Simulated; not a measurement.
Values are calculated unless marked as measured or tabulated.
All-electron atom: Ce II in [Xe] 4f(up 0.5, down 0.5) 5d(up 1, down 1) (fractional occupations, a model configuration).

Code: a radial shooting solver on a logarithmic mesh with Libxc functionals. Model: scalar-relativistic Kohn-Sham, SCAN, spin-polarised, spherical densities, finite nucleus; meta-GGA in the generalised Kohn-Sham scheme; Fermi nuclear charge, rms radius 4.8771 fm.

Energy parts (hartree):
part                       energy
total                  -8861.3668
kinetic                 9391.8901
electron-nucleus      -21454.4610
Hartree                 3411.4547
exchange-correlation    -210.2506

Orbitals (lengths in bohr, moments of r in powers of bohr; r(max) is where P^2 peaks):
orbital  occ.  eigenvalue (hartree)   <1/r>      <r>   r(max)      <r^4>
1s          2             -1482.332   63.34  0.02457  0.01574  1.778e-06
2s          2             -238.1965   14.62   0.1052  0.08897  0.0002929
2p          6             -213.1987   13.83  0.09237  0.07170  0.0002148
3s          2             -51.71263   5.316   0.2781   0.2542    0.01183
3p          6             -43.69946   5.026   0.2764   0.2490    0.01241
3d         10             -32.34298   4.759   0.2536   0.2055    0.01036
4s          2             -10.69150   2.206   0.6374   0.5932     0.3046
4p          6              -8.06011   2.036   0.6747   0.6191     0.4000
4d         10              -4.26700   1.776   0.7448   0.6522     0.6756
4f          1              -0.31724   1.199    1.122   0.7072      8.891
5s          2              -1.67634  0.8628    1.530    1.376      10.18
5p          6              -1.02570  0.7370    1.770    1.550      19.37
5d          2              -0.25628  0.4598    2.846    2.157      173.0

The highest occupied level is 5d at -6.974 eV. Summed over all electrons, <r^2> = 59.51 bohr^2, which gives a Langevin (diamagnetic) susceptibility term of -47.1 x 10^-6 cm^3/mol. The electron density at the nucleus is 3.975e+05 e/bohr^3 (large components only).

Time and hardware: the run behind this needed 0.23 s of wall time on one thread (processor not recorded).
